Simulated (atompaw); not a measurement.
## Before and after: PAW (atompaw) potential for protactinium (Pa)

```json
{
 "Element": "protactinium (Pa)",
 "Generator": "atompaw 4.2.0.5",
 "Type": "PAW",
 "Functional": "LDA (PW92)",
 "Relativity": "scalar-relativistic",
 "Frozen core": "[Xe] 4f14",
 "Valence charge": "23",
 "Reference configuration": "5d10 5f2 6s2 6p6 6d1 7s1.5 7p0 (charge +0.5)",
 "Partial waves": "6s (bound): rc 2.80 bohr; 7s (bound): rc 3.00 bohr; 6p (bound): rc 2.55 bohr; 7p (bound, empty): rc 3.00 bohr; 5d (bound): rc 1.30 bohr; 6d (bound): rc 3.00 bohr; 5f (bound): rc 2.15 bohr; 5f channel at 4.15 Ry: rc 3.00 bohr",
 "Local potential": "ultrasoft scheme with l = 4 at -0.5 Ry, radius 2.20 bohr",
 "Core correction": "smooth core density matched at 2.85 bohr",
 "Augmentation charge": "besselshape compensation charge, radius 2.70 bohr; PAW radius 3.00 bohr; waves and projectors: custom polynom vanderbiltortho"
}
```

Change: local potential troulliermartins scheme with l = 4 at -0.5 Ry, radius 2.20 bohr.

Cutoffs: the cutoffs (Ry, on a coarse ladder) from which the occupation-weighted sum of valence levels, in a spherical-Bessel basis at the reference potential, stays within 10 and 1 mRy of its value at 400 Ry; they do not see the model core or the augmentation charge, which bear on the density cutoff.

**Question.** What does the change do?

**Answer.** The potential gets neither clearly harder nor softer (100 Ry and 160 Ry → 100 Ry and 160 Ry); the range in which the s phases agree narrows (upper end 1.4 → -0.1); neither file shows a bound ghost.

| quantity | base | changed |
| --- | --- | --- |
| cutoff, loose | 100 Ry | 100 Ry |
| cutoff, tight | 160 Ry | 160 Ry |
| bound ghosts | none | none |
| s: phases at 3.01 bohr within 0.05 rad from the reference energy up to (Ry; the scan ends near 5) | 1.4 | -0.1 |
| p: phases at 3.01 bohr within 0.05 rad from the reference energy up to (Ry; the scan ends near 5) | 0.8 | 0.7 |
| d: phases at 3.01 bohr within 0.05 rad from the reference energy up to (Ry; the scan ends near 5) | 2.4 | 2.3 |
| f: phases at 3.01 bohr within 0.05 rad from the reference energy up to (Ry; the scan ends near 5) | 0.5 | 1.1 |
| lowest overlap eigenvalue by channel | s 0.69, p 0.74, d 0.64, f 0.71 | s 0.63, p 0.74, d 0.59, f 0.66 |

 The cutoffs see the waves, projectors and local potential, not the compensation charge or the core.

Cost: of two timed runs behind this, the shorter needed 10 s of wall time and the longer 12 s, on one thread (processor not recorded).
